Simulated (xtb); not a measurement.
xtb input (GFN-FF):

```bash
xtb mol.xyz --gfnff --opt tight --chrg 1 --uhf 0
```
mol.xyz:
```
5

Cd    -0.25348114    -0.15121435    -0.20638745
C      1.29567546     0.77293611     1.05495482
H      1.75467220    -0.08341125     1.53686241
H      0.71897939     1.41798297     1.70885077
H      1.91939039     1.28610057     0.33115536
```

Output:

```
-----------------------------------------------------------
     |                   =====================                   |
     |                           x T B                           |
     |                   =====================                   |
     |                         S. Grimme                         |
     |          Mulliken Center for Theoretical Chemistry        |
     |                    University of Bonn                     |
      -----------------------------------------------------------

   xtb is free software: you can redistribute it and/or modify it under
   the terms of the GNU Lesser General Public License as published by
   the Free Software Foundation, either version 3 of the License, or
   (at your option) any later version.

   xtb is distributed in the hope that it will be useful,
   but WITHOUT ANY WARRANTY; without even the implied warranty of
   MERCHANTABILITY or FITNESS FOR A PARTICULAR PURPOSE.  See the
   GNU Lesser General Public License for more details.

   Cite this work as:
   * C. Bannwarth, E. Caldeweyher, S. Ehlert, A. Hansen, P. Pracht,
     J. Seibert, S. Spicher, S. Grimme, WIREs Comput. Mol. Sci., 2020, 11,
     e01493. DOI: 10.1002/wcms.1493

   for GFN2-xTB:
   * C. Bannwarth, S. Ehlert and S. Grimme., J. Chem. Theory Comput., 2019,
     15, 1652-1671. DOI: 10.1021/acs.jctc.8b01176
   for GFN1-xTB:
   * S. Grimme, C. Bannwarth, P. Shushkov, J. Chem. Theory Comput., 2017,
     13, 1989-2009. DOI: 10.1021/acs.jctc.7b00118
   for GFN0-xTB:
   * P. Pracht, E. Caldeweyher, S. Ehlert, S. Grimme, ChemRxiv, 2019, preprint.
     DOI: 10.26434/chemrxiv.8326202.v1
   for GFN-FF:
   * S. Spicher and S. Grimme, Angew. Chem. Int. Ed., 2020, 59, 15665-15673.
     DOI: 10.1002/anie.202004239

   for ALPB and GBSA implicit solvation:
   * S. Ehlert, M. Stahn, S. Spicher, S. Grimme, J. Chem. Theory Comput.,
     2021, 17, 4250-4261. DOI: 10.1021/acs.jctc.1c00471

   for ddCOSMO and CPCM-X implicit solvation:
   * M. Stahn, S. Ehlert, S. Grimme, J. Phys. Chem. A,
     2023, XX, XXXX-XXXX. DOI: 10.1021/acs.jpca.3c04382

   for DFT-D4:
   * E. Caldeweyher, C. Bannwarth and S. Grimme, J. Chem. Phys., 2017,
     147, 034112. DOI: 10.1063/1.4993215
   * E. Caldeweyher, S. Ehlert, A. Hansen, H. Neugebauer, S. Spicher,
     C. Bannwarth and S. Grimme, J. Chem. Phys., 2019, 150, 154122.
     DOI: 10.1063/1.5090222
   * E. Caldeweyher, J.-M. Mewes, S. Ehlert and S. Grimme, Phys. Chem. Chem. Phys.
     2020, 22, 8499-8512. DOI: 10.1039/D0CP00502A

   for sTDA-xTB:
   * S. Grimme and C. Bannwarth, J. Chem. Phys., 2016, 145, 054103.
     DOI: 10.1063/1.4959605

   in the mass-spec context:
   * V. Asgeirsson, C. Bauer and S. Grimme, Chem. Sci., 2017, 8, 4879.
[...]
------------------------------------------------------------------------
 total energy gain   :        -0.0028817 Eh       -1.8083 kcal/mol
 total RMSD          :         0.1180894 a0        0.0625 Å
 total power (kW/mol):        -0.9457453 (step)-4736.6068 (real)
------------------------------------------------------------------------

 ANCopt (total)                0 d,  0 h,  0 min,  0.002 sec
 optimizer setup                ...        0 min,  0.000 sec (  8.749%)
 model hessian                  ...        0 min,  0.000 sec ( 16.093%)
 ANC generation                 ...        0 min,  0.000 sec ( 13.129%)
 coordinate transformation      ...        0 min,  0.000 sec (  2.582%)
 single point calculation       ...        0 min,  0.000 sec ( 12.776%)
 optimization log               ...        0 min,  0.000 sec ( 11.578%)
 hessian update                 ...        0 min,  0.000 sec (  0.964%)
 rational function              ...        0 min,  0.000 sec ( 17.736%)

================
 final structure:
================
5
 xtb: 6.7.1 (edcfbbe)
Cd          -0.29238970777947       -0.17442528595709       -0.23806728201230
C            1.23573169086800        0.73717661339880        1.00614786731311
H            1.77948221443185       -0.03692086294373        1.55402944855075
H            0.77283042158166        1.42237399042799        1.72119522964456
H            1.93958168089796        1.29418959507403        0.38213064650388

 Bond Distances (Angstroems)
 ---------------------------
Cd1-C2=2.1712        C2-Cd1=2.1712        C2-H3=1.0932         C2-H4=1.0932         C2-H5=1.0932         H3-C2=1.0932
H4-C2=1.0932         H5-C2=1.0932
 C  H  Rav=1.0932 sigma=0.0000  Rmin=1.0932  Rmax=1.0932     3
 Cd C  Rav=2.1712 sigma=0.0000  Rmin=2.1712  Rmax=2.1712     1

 selected bond angles (degree)
 --------------------
H3-C2-Cd1=109.87               H4-C2-Cd1=109.87               H4-C2-H3=109.06                H5-C2-Cd1=109.87
H5-C2-H3=109.06                H5-C2-H4=109.06

 selected dihedral angles (degree)
 ---------------------------------

           -------------------------------------------------
          |                Final Singlepoint                |
           -------------------------------------------------
         :::::::::::::::::::::::::::::::::::::::::::::::::::::
         ::                     SUMMARY                     ::
         :::::::::::::::::::::::::::::::::::::::::::::::::::::
         :: total energy               0.823989605190 Eh    ::
         :: gradient norm              0.000016642914 Eh/a0 ::
         ::.................................................::
         :: bond energy               -0.592049818334 Eh    ::
         :: angle energy               0.000010123986 Eh    ::
         :: torsion energy             0.000000000000 Eh    ::
         :: repulsion energy           0.018619714919 Eh    ::
         :: electrostat energy         1.398598404733 Eh    ::
         :: dispersion energy         -0.001188820115 Eh    ::
         :: HB energy                  0.000000000000 Eh    ::
         :: XB energy                  0.000000000000 Eh    ::
         :: bonded atm energy          0.000000000000 Eh    ::
         :: external energy            0.000000000000 Eh    ::
         :: add. restraining           0.000000000000 Eh    ::
         :: total charge               1.000000000000 e     ::
         :::::::::::::::::::::::::::::::::::::::::::::::::::::

           -------------------------------------------------
          |                Property Printout                |
           -------------------------------------------------

molecular dipole:
                 x           y           z       tot (Debye)
 q only:        1.556       0.928       1.267       5.620
           -------------------------------------------------
          |                Geometry Summary                 |
           -------------------------------------------------

      molecular mass/u    :      127.4461160
   center of mass at/Å    :       -0.1059144      -0.0631833      -0.0862368
  moments of inertia/u·Å² :        0.3196013E+01   0.6882552E+02   0.6882552E+02
rotational constants/cm⁻¹ :        0.5274582E+01   0.2449329E+00   0.2449329E+00

 * 4 selected distances

     #   Z          #   Z                                           value/Å
     1  48 Cd       2   6 C                                       2.1712313 (max)
     2   6 C        3   1 H                                       1.0931907
     2   6 C        4   1 H                                       1.0931907 (min)
     2   6 C        5   1 H                                       1.0931907

 * 2 distinct bonds (by element types)

   Z      Z             #   av. dist./Å        max./Å        min./Å
   1 H    6 C           3     1.0931907     1.0931907     1.0931907
   6 C   48 Cd          1     2.1712313     2.1712313     2.1712313

optimized geometry written to: xtbopt.xyz

           -------------------------------------------------
          | TOTAL ENERGY                0.823989605190 Eh   |
          | GRADIENT NORM               0.000016642914 Eh/α |
           -------------------------------------------------
########################################################################
[WARNING] Runtime exception occurred
-1- gfnff_setup: Could not read topology file.
########################################################################

------------------------------------------------------------------------
Note: The following floating-point exceptions are signalling: IEEE_UNDERFLOW_FLAG IEEE_DENORMAL
normal termination of xtb
------------------------------------------------------------------------
 total:
 SCF:
 ANC optimizer:
```
